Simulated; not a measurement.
All-electron atom: Cl II in [Ne] 3s2 3p4 (the NIST ground configuration).

Method: non-relativistic Kohn-Sham, Tao-Mo meta-GGA, spin-polarised, spherical densities, point nucleus; open shells are filled with parallel spins first; meta-GGA in the generalised Kohn-Sham scheme; computed with a radial shooting solver on a logarithmic mesh with Libxc functionals.

Energy parts (eV):
| part | energy |
|---|---|
| total | -12504.873 |
| kinetic | 12491.639 |
| electron-nucleus | -29561.858 |
| Hartree | 5319.310 |
| exchange-correlation | -753.964 |

Orbitals (lengths in bohr, moments of r in powers of bohr; <r^-3> diverges for s and p1/2; r(max) is where P^2 peaks):
orbital  occ.  eigenvalue (eV)   <1/r>  <r^-3>   r(max)      <r>
1s up       1        -2761.608   16.57       -  0.05989  0.09128
1s down     1        -2761.248   16.57       -  0.05989  0.09127
2s up       1        -265.8503   3.295       -   0.3623   0.4445
2s down     1        -265.6505   3.292       -   0.3626   0.4446
2p up       3        -204.6610   3.197   100.7   0.3025   0.4073
2p down     3        -204.2215   3.196   100.5   0.3028   0.4074
3s up       1         -33.3096  0.9156       -    1.274    1.494
3s down     1         -30.8153  0.9105       -    1.273    1.506
3p up       3         -20.3752  0.7973   8.416    1.384    1.690
3p down     1         -18.0928  0.7842   8.170    1.389    1.726

The highest occupied level is 3p down at -18.093 eV. The electron density at the nucleus is 3227 e/bohr^3. The density falls to 0.001 e/bohr^3 at r = 3.55 bohr. For comparison, the ionisation energy in NIST's Atomic Spectra Database is 23.814 eV (measured). In exact Kohn-Sham theory the highest level is minus the ionisation energy, but local and semilocal functionals leave it too shallow, through self-interaction and a potential that decays too fast; potentials with the right tail come closer. Virial ratio -V/T = 2.00106. The spin density at the nucleus is 0.1852 e/bohr^3 (1s -0.1740, 2s 0.2624, 3s 0.0967), a Fermi contact field of 9.71 T.

The calculation behind this took 0.16 s of wall time on one thread (processor not recorded).
